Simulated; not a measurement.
Results of a calculation; reference values are marked as such.
The moscovium ion Mc18+, 97 electrons, occupied as [Hg] 5f(5/2: 5, 7/2: 8) 6p(1/2: 2, 3/2: 2) (not the ground configuration). Code: a radial shooting solver on a logarithmic mesh with Libxc functionals. Model: Dirac Kohn-Sham, relativistic LDA (MacDonald-Vosko exchange, VWN5 correlation), spin-unpolarised, spherical densities, finite nucleus; Fermi nuclear charge, rms radius 6.1 fm (estimated from 0.836 A^(1/3) + 0.57 fm).

Radial electron density D(r) = 4 pi r^2 rho(r):

| r (bohr) | D(r) (e/bohr) |
|---|---|
| 0.0006681 | 58.63 |
| 0.0007654 | 67.28 |
| 0.0008839 | 77.43 |
| 0.001021 | 88.61 |
| 0.00117 | 100.1 |
| 0.001351 | 113.1 |
| 0.001547 | 126.2 |
| 0.001787 | 140.5 |
| 0.002048 | 154.2 |
| 0.002365 | 168.5 |
| 0.002731 | 182.1 |
| 0.003129 | 193.5 |
| 0.003613 | 203.7 |
| 0.00414 | 210.6 |
| 0.004781 | 214.7 |
| 0.005521 | 214.9 |
| 0.006326 | 211.6 |
| 0.007306 | 204.9 |
| 0.00837 | 196.5 |
| 0.009666 | 187.2 |
| 0.01116 | 179.8 |
| 0.01279 | 176.8 |
| 0.01477 | 179.5 |
| 0.01692 | 188.1 |
| 0.01954 | 202.2 |
| 0.02239 | 217.1 |
| 0.02586 | 229.4 |
| 0.02986 | 233.5 |
| 0.03421 | 227.7 |
| 0.03951 | 214.1 |
| 0.04527 | 200.7 |
| 0.05228 | 194.9 |
| 0.06038 | 203.1 |
| 0.06917 | 220.4 |
| 0.07989 | 236.6 |
| 0.09153 | 237.0 |
| 0.1057 | 217.2 |
| 0.1211 | 189.5 |
| 0.1399 | 170.1 |
| 0.1615 | 172.0 |
| 0.1851 | 184.4 |
| 0.2137 | 186.4 |
| 0.2448 | 164.9 |
| 0.2828 | 125.9 |
| 0.3266 | 92.56 |
| 0.3741 | 78.94 |
| 0.4321 | 78.41 |
| 0.495 | 78.19 |
| 0.5717 | 70.17 |
| 0.6603 | 55.61 |
| 0.7564 | 40.51 |
| 0.8736 | 26.31 |
| 1.001 | 15.66 |
| 1.156 | 7.678 |
| 1.324 | 3.200 |
| 1.529 | 0.9721 |
| 1.766 | 0.2137 |
| 2.024 | 0.03616 |
| 2.337 | 0.003607 |
| 2.677 | 0.0002578 |

D(r) has 5 maxima, at r = 0.00518, 0.0294, 0.0859, 0.202, 0.464 bohr, and minima at 0.0130, 0.0519, 0.148, 0.402 bohr, inside which lie 2.30, 10.49, 30.34, 64.13 electrons.

Run time: the run behind this took 0.17 s (wall time) on one thread (processor not recorded).
